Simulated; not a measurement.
`C=[CH][Ge]([F])([F])[F]` → `[F][Ge][F]` + `C=CF` at 500 K and 1 bar (germylene formation by 1,1-elimination).

Calculated with an electronic-structure code (gas phase, PBE0-D4/def2-TZVP geometries, no zero-point term in ΔE). CCSD(T)/CBS adds triple-zeta CCSD(T) − MP2 to the extrapolated MP2 energy (def2 sets, frozen cores). For Ge outer-core shells are correlated without core-valence functions, which leaves a few kJ/mol of doubt a bond. Scalar relativity is left out up to krypton. Each species was taken in one conformer, which may not be the lowest.

| species | CCSD(T)/CBS energy (Eh) | H − E (kJ/mol) | S (J/(mol·K)) |
| --- | --- | --- | --- |
| `C=[CH][Ge]([F])([F])[F]` | -2453.50292 | 178.7 | 428.5 |
| `[F][Ge][F]` | -2275.77030 | 31.8 | 297.3 |
| `C=CF` | -177.66469 | 139.4 | 282.9 |

H − E and S are ideal-gas, rigid-rotor, harmonic terms from PBE0-D4/def2-TZVP, for one conformer and one mirror image of each species. 1 Eh = 2625.50 kJ/mol, R = 8.31446 J/(mol·K).

Problem. By hand: ΔE, ΔH, ΔS and ΔG.

Solution. ΔE = (-2275.77030) + (-177.66469) − (-2453.50292) = 0.06793 Eh = 178.4 kJ/mol. Δ(H − E) = 31.8 + 139.4 − 178.7 = -7.5, so ΔH = 170.9 kJ/mol. ΔS = 297.3 + 282.9 − 428.5 = 151.7 J/(mol·K). ΔG = 170.9 − 500 × (151.7)/1000 = 95.1 kJ/mol.

Problem. By hand: the equilibrium constant, and the temperature at which ΔG would vanish if ΔH and ΔS stayed fixed.

Solution. log₁₀ K = −ΔG/(RT ln 10) = -9.9. ΔG = 0 at ΔH/ΔS = 1127 K.

The number of gas molecules changes by +1, which sets the sign of ΔS. A doubt of 5 kJ/mol in ΔE shifts log₁₀ K by 0.5 here. Other conformers and mirror images would add mixing entropy, several J/(mol·K) or more a flexible species. These are equilibria of isolated gas molecules and say nothing of rates. Largest T1 diagnostic: 0.015 (customary marks: 0.02 for closed shells, 0.045 for open ones).

Wall-clock times of runs on species here (3 to 9 atoms): PBE0-D4/def2-TZVP relaxation (3 runs), 3.1 to 22 s each; PBE0-D4/def2-TZVP vibrational analysis (3 runs), 3.8 s to 2.1 min each. They ran on 2 to 4 threads of Intel Xeon Platinum 8488C (where recorded). Some hosts were shared, and the program was a development build.
